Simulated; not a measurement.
Stretching the B1–H2 bond in C2H5B (SMILES BC=C) (multiplicity 1 held, fragments rigid). Energies count from the point at 1.194 Å.
Geometry at that point (charge 0, multiplicity 1):
```xyz
8

B     -0.1923     0.1348     1.3423
H     -0.5044     1.2852     1.4115
H     -0.1370    -0.5154     2.3402
C      0.1272    -0.4665    -0.0333
C      0.0609     0.2767    -1.1477
H      0.4154    -1.5096    -0.1414
H      0.2806    -0.1186    -2.1346
H     -0.2211     1.3232    -1.1013
```

R- and RO- levels are restricted; in cc, def2 and unpolarised 6-31G sets they are followed outwards from rest. Unrestricted levels (U-) break spin symmetry where that is lower. Active spaces are followed from a long bond inwards. Curves can end on different states.

Frozen-core correlation.

The values were computed with an electronic-structure code. Values without a source in brackets are computed.

```
level                                energy at R = 3.821 Å (kcal/mol)
-----------------------------------  --------------------------------
U-HF/cc-pVDZ                                                    87.07
U-MP2/cc-pVDZ                                                  105.18
U-SCS-MP2/cc-pVDZ                                              107.61
R-CCSD/cc-pVDZ                                                 114.66
R-CCSD(T)/cc-pVDZ                                               93.48
U-CCSD(T)/cc-pVDZ                                              106.21
CASSCF(2,2)/cc-pVDZ                                             95.66
SC-NEVPT2 on CASSCF(2,2)/cc-pVDZ                                    ?
FIC-MRCISD+Q on CASSCF(2,2)/cc-pVDZ                            105.35
```

At this length restricted coupled cluster fails, because one closed-shell determinant cannot describe the broken bond: R-CCSD ends too high and the triples correction pulls R-CCSD(T) too low, so neither value is the bond's true energy.

**Question.** What belongs in the gaps?

**Answer.** 
- SC-NEVPT2 on CASSCF(2,2)/cc-pVDZ, energy at R = 3.821 Å (kcal/mol): 102.43

Doubts at one or more of the structures used: a spin-contaminated determinant (U-HF/cc-pVDZ, U-MP2/cc-pVDZ, U-SCS-MP2/cc-pVDZ, U-CCSD(T)/cc-pVDZ); other coupled-cluster roots lie near (R-CCSD/cc-pVDZ, R-CCSD(T)/cc-pVDZ); T1 above 0.05 (R-CCSD/cc-pVDZ, R-CCSD(T)/cc-pVDZ); a restricted determinant that unrestricted orbitals would lower (R-CCSD/cc-pVDZ, R-CCSD(T)/cc-pVDZ).
